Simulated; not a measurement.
Reactions of F₃GeHS, SMILES `[F][Ge]([F])([F])[SH]`.

Gas-phase electronic energies from the program, PBE0-D4/def2-TZVP geometries. CCSD(T)/CBS adds triple-zeta CCSD(T) − MP2 to the extrapolated MP2 energy (def2 sets, frozen cores). This one scheme is used for every species. Elements past krypton have def2 core potentials. For Ga, Ge, Nb outer-core shells are correlated without core-valence functions, which leaves a few kJ/mol of doubt a bond. Scalar relativity is left out up to krypton. Each species was taken in one conformer, which may not be the lowest.

```tsv
reaction	MP2/CBS(def2) (eV)	CCSD(T)/CBS(def2) (eV)
`[F][Ge]([F])([F])[SH]` + `[F][Nb](=[S])([Cl])[Cl]` → `[F][Ge]([F])([SH])[Cl]` + `[F][Nb]([F])(=[S])[Cl]`	0.05	-0.08
`[F][Ge]([F])([F])[SH]` + H–F → `[F][Ge]([F])([F])[F]` + H₂S	0.07	0.03
`[F][Ge]([F])([F])[SH]` + `[NH2][Ga]([SH])[SH]` → `[F][Ge]([F])([SH])[SH]` + `[NH2][Ga]([F])[SH]`	0.12	0.13
`[F][Ge]([F])([F])[SH]` + `O=C=[N][Al]([F])[Cl]` → `O=C=[N][Ge]([F])([F])[F]` + `[F][Al]([SH])[Cl]`	0.35	0.34
```

Largest T1 diagnostic: 0.023, for `[F][Nb]([F])(=[S])[Cl]`.

Wall times of runs on species here (2 to 8 atoms): PBE0-D4/def2-TZVP relaxation (13 runs), 0.6 to 63 s each; PBE0-D4/def2-TZVP vibrational analysis (12 runs), 1.2 s to 2.1 min each. They ran on 2 to 4 threads of various AMD EPYC, Arm Neoverse and Intel Xeon processors (where recorded). Some hosts were shared with other jobs. The program was a development build.
